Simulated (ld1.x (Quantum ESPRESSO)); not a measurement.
## Ni: ultrasoft pseudisation with PBE, scalar-relativistic reference atom.

nickel, ultrasoft, made with ld1.x (Quantum ESPRESSO) 7.5 (PBE, scalar-relativistic). Core [Ar], reference 3d8.5 4s1.5 4p0. Waves: 4s (bound): rcut 1.50, rcutus 1.65 bohr; 4s channel at 0.25 Ry: rcut 1.50, rcutus 1.65 bohr; 4p (bound, empty): rcut 2.05, rcutus 2.30 bohr; 4p channel at 4.15 Ry: rcut 2.05, rcutus 2.30 bohr; 3d (bound): rcut 1.50, rcutus 1.90 bohr; 3d channel at -0.15 Ry: rcut 1.50, rcutus 1.90 bohr. Local part: all-electron potential smoothed inside 1.65 bohr (lloc = -1). Core correction: none. Augmentation charge: PSQ, radius 1.55 bohr.

(1) Does this generation succeed?

Results:

(1) No. ld1.x (Quantum ESPRESSO) 7.5 stopped with "run_pseudo: Errors in PS-KS equation": the pseudo-atom solver did not find the valence states with the expected number of nodes, which is the usual sign of a ghost state. Before that it printed "Warning: n=1, l=0 expected 0 nodes, found 1".

Run time: the calculation behind this lasted 1.4 s of wall time on one thread (processor not recorded).
